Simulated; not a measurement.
Consider the redistribution: `C[SiH]1[O][AlH]1` + `NB(O)[TeH]` → `C[SiH]1[O][Al]1[TeH]` + `NBO`.

Program: an electronic-structure code. Geometries: PBE0-D4/def2-TZVP. ΔE: electronic, gas phase. CBS: MP2 limit from def2 TZ/QZ plus the TZ coupled-cluster correction, frozen cores. This one scheme is used for every species. def2 core potentials past Kr. For Te outer-core shells are correlated without core-valence functions, which leaves a few kJ/mol of doubt a bond. Each species was taken in one conformer, which may not be the lowest.

| level | ΔE (kcal/mol) |
| --- | --- |
| MP2/def2-TZVPP | -22.8 |
| HF/CBS(def2) | -23.2 |

(1) What does CCSD(T)/CBS give? (An estimate is asked.)

Largest T1 diagnostic among the species: 0.015.

Answers

(1) The program gave: -22.6 kcal/mol. The listed levels differ from it by -0.2, -0.6 kcal/mol.

The D4 term adds +0.9 kcal/mol with B3LYP and +0.4 kcal/mol with PBE0; it sums over pairs of atoms, weighted by their polarisabilities, and B3LYP, whose exchange is more repulsive, gets the larger term.

B3LYP here is the variant with VWN-RPA as its local correlation; programs differ in this.

CCSD(T)/CBS has its own doubt, a few kJ/mol and more with outer-core shells, so smaller differences from it don't rank the levels.

Wall-clock times of runs on species here (7 to 10 atoms): PBE0-D4/def2-TZVPP single point (4 runs), 1.8 to 4.5 s each on 2 to 4 threads; PBE0-D4/def2-TZVP vibrational analysis (3 runs), 62 s to 2.3 min each on 2 threads. They ran on AMD EPYC 7R43 or Arm Neoverse V1 (where recorded). Some hosts were shared with other jobs. The program was a development build.
